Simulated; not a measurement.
This geometry of CH5ClFNOSi (11 atoms, charge 0, multiplicity 1) is a first-order saddle point.

Level of theory: RKS revPBE/6-31G.

```xyz
11
Properties=species:S:1:pos:R:3
C -1.602 -0.227 -0.112
N -0.391 0.572 -0.407
Si 1.186 0.318 0.297
O 1.843 -1.264 0.108
F 2.171 1.510 -0.429
Cl 1.252 0.569 2.453
H -1.579 -1.211 -0.615
H -1.718 -0.391 0.974
H -2.491 0.320 -0.464
H -0.518 1.397 -0.990
H 1.912 -1.650 -0.794
```

Problem. Which two structures does it join? (They come from a converged band through this point; their orientation in space is the band's.)

Solution. No bond is made or broken. The dihedral H9–C1–N2–Si3 goes from -143 to 95°. The two ends are copies of one structure, up to a mirror image or an exchange of like atoms.

First end point:

```xyz
11
Properties=species:S:1:pos:R:3
C -1.582 -0.242 -0.133
N -0.407 0.638 -0.322
Si 1.194 0.322 0.303
O 1.724 -1.289 0.006
F 2.190 1.503 -0.423
Cl 1.458 0.505 2.456
H -1.241 -1.273 0.050
H -2.213 0.071 0.719
H -2.198 -0.248 -1.049
H -0.606 1.576 -0.667
H 1.747 -1.621 -0.920
```

Last end point:

```xyz
11
Properties=species:S:1:pos:R:3
C -1.574 -0.258 -0.189
N -0.385 0.589 -0.425
Si 1.177 0.359 0.322
O 1.711 -1.277 0.269
F 2.220 1.435 -0.497
Cl 1.327 0.824 2.443
H -2.144 -0.376 -1.127
H -1.250 -1.260 0.137
H -2.245 0.158 0.586
H -0.559 1.476 -0.898
H 1.789 -1.729 -0.601
```

Problem. How far does it lie above each of them?

Solution. 2.9 kJ/mol above the first and 2.9 kJ/mol above the second. This is the barrier of this one path; another mechanism may lie lower. Limits of this set-up: no polarisation functions.

The run took 2.7 min on 1 thread of Arm Neoverse V2 (shared host), peak memory 0.13 GiB.
